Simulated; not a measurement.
Al(CNMe)H3 (C₂H₆AlN). Total charge 0; triplet. Geometry r2SCAN-D4/def2-SVP, that of the neutral singlet; atoms count from 1.

```xyz
10

Al   -0.7158   -1.3242    1.9087
C    -0.1028   -0.1895    0.2714
N     0.2394    0.4456   -0.6453
C     0.6568    1.2149   -1.7509
H    -0.1612    1.2843   -2.4827
H     1.5284    0.7395   -2.2237
H     0.9311    2.2255   -1.4150
H     0.6236   -1.2490    2.7911
H    -1.0326   -2.7096    1.1613
H    -1.9668   -0.4376    2.3851
```

At PBE0-D4/def2-TZVP a singlet of charge 0 lies 5.49 eV below the triplet at the same geometry.

(1) Estimate the Mulliken populations from the PBE0/def2-TZVP orbitals of the program.

(2) Where does the spin sit?

(3) And the Mayer bond orders between bonded heavy atoms (over 0.3)?

## Answers

(1) 
```json
{"atom": "Al1", "charge (e)": "0.20", "spin (α − β)": "0.27"}
{"atom": "C2", "charge (e)": "-0.33", "spin (α − β)": "0.54"}
{"atom": "N3", "charge (e)": "0.01", "spin (α − β)": "0.37"}
{"atom": "C4", "charge (e)": "-0.26", "spin (α − β)": "-0.04"}
{"atom": "H5", "charge (e)": "0.15", "spin (α − β)": "0.02"}
{"atom": "H6", "charge (e)": "0.15", "spin (α − β)": "0.02"}
{"atom": "H7", "charge (e)": "0.13", "spin (α − β)": "0.07"}
{"atom": "H8", "charge (e)": "-0.06", "spin (α − β)": "0.14"}
{"atom": "H9", "charge (e)": "0.08", "spin (α − β)": "0.45"}
{"atom": "H10", "charge (e)": "-0.06", "spin (α − β)": "0.15"}
```
Mulliken values and Mayer orders depend strongly on the basis.

(2) Summed by element: Al 0.27, C 0.50, N 0.37, H 0.85, of 2 unpaired in all. Largest on single atoms: C2 0.54, H9 0.45, N3 0.37.

(3) Al1–C2 1.05 (2.08 Å); C2–N3 2.10 (1.17 Å); N3–C4 1.00 (1.41 Å).
